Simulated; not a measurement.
The gradient vanishes at this geometry of VH3 (point group D3h).

```xyz
4

V     -0.0009     0.0013     0.0014
H      1.6603    -0.0155    -0.0013
H     -0.8210     1.4476    -0.0160
H     -0.8385    -1.4334     0.0159
```
Charge 0, spin multiplicity 1.

Problem. Minimum or saddle, according to r2SCANh/def2-TZVP, unrestricted as run?

Solution. Minimum. Harmonic wavenumbers (cm⁻¹): 295, 683, 722, 1742, 1744, 1799. At this level the state lies 15.9 kcal/mol above the end found at multiplicity 3. With <S²> = 1.02, this M_S = 0 solution mixes singlet and triplet and is not a pure singlet.
